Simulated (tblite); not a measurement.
C3H7Si, charge +1, singlet, at a GFN2-xTB geometry (a state made from the parent by changing its charge); GFN1-xTB (tblite 0.6.0).

tblite was given this input:
```
$ tblite run mol.xyz --method gfn1 --charge 1 --spin 0 --guess eeq --json tblite.json --no-restart

# file mol.xyz
11

C      0.11008184    -1.24403197     0.51600597
C      1.21992691    -0.18829585     0.21906911
Si    -0.09074557     1.02551324    -0.42536765
C     -1.16186206    -0.46789349     0.05310847
H      0.06694008    -1.50207124     1.56988077
H      0.25692331    -2.15790036    -0.05177896
H      1.96256275    -0.52504064    -0.50385796
H      1.77426284     0.12497760     1.10343330
H     -0.20921425     2.36432469    -0.98068673
H     -1.88910843    -0.30506467     0.84817331
H     -1.70080852    -0.95508292    -0.75911796
```

Write the output that tblite gives for this input, abridged.


```
xTB calculator
 | screened Coulomb repulsion
 | Coulomb electrostatics
 |  * isotropic Klopman-Ohno-Mataga-Nishimoto electrostatics
 |  * onsite third-order electrostatics
 | DFT-D3(BJ) dispersion correction

halogen bonding energy    0.0000000000000E+00 Eh
repulsion energy          1.5367944808567E-01 Eh
dispersion energy        -3.5156213032198E-03 Eh
number of electrons       2.2000000000000E+01 e
integral cutoff           2.8146159136829E+01 bohr

------------------------------------------------------------
  cycle        total energy    energy error   density error
------------------------------------------------------------
      1     -11.38552755877  -1.1535691E+01   5.6828000E-01
      2     -11.43663786813  -5.1110309E-02   3.1873139E-01
      3     -11.40296049140   3.3677377E-02   1.2226068E-01
      4     -11.44465682424  -4.1696333E-02   2.0730221E-02
      5     -11.44536884733  -7.1202309E-04   8.7120985E-03
      6     -11.44560707272  -2.3822540E-04   3.6616018E-03
      7     -11.44566127409  -5.4201365E-05   1.8384856E-04
      8     -11.44566138905  -1.1496301E-07   5.3518613E-05
      9     -11.44566136293   2.6121917E-08   7.2750597E-05
     10     -11.44566138821  -2.5279997E-08   1.5092489E-05
------------------------------------------------------------

electronic energy        -1.1595825214992E+01 Eh
total energy             -1.1445661388210E+01 Eh

Post processing:
 | Mayer-Wiberg bond orders

[Info] JSON dump of results written to 'tblite.json'
```
